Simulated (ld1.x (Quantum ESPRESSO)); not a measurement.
# Gd: TM pseudisation with PW91, fully relativistic reference atom.

ld1.x (Quantum ESPRESSO) 7.5 input, shortened:

```
&input
   title='Gd', zed=64., rel=2, dft='PW91', iswitch=3,
   config='[Xe] 4f7 5d1 6s1.75 6p0.25', rel_dist='average'
 /
 &inputp
   pseudotype=2, tm=.true., lloc=0,
   nlcc=.true.
 /
4
5P  2  1   6.00   0.00  2.60  2.60  0.0
5D  3  2   1.00   0.00  2.75  2.75  0.0
4F  4  3   7.00   0.00  1.25  1.25  0.0
5S  1  0   2.00   0.00  1.70  1.70  0.0
 &test
   configts(1)='4f7 5s2 5p6 5d1 6s1.75 6p0.25'
 /
```

Open shells are filled in proportion to 2j + 1 (rel_dist='average').

Occupied shells without a wave of their own: 6p, 6s. They enter only through the test configuration that unscreens the potential, and ld1.x also counts them in the model core charge.

**Question.** Is a potential produced?

**Answer.** No. ld1.x (Quantum ESPRESSO) 7.5 stopped with "run_pseudo: Errors in PS-KS equation": the pseudo-atom solver did not find the valence states with the expected number of nodes, which is the usual sign of a ghost state. Before that it printed "Warning: n=3, l=1 expected 1 nodes, found 2".

The run behind this lasted 0.82 s of wall time on one thread (processor not recorded).
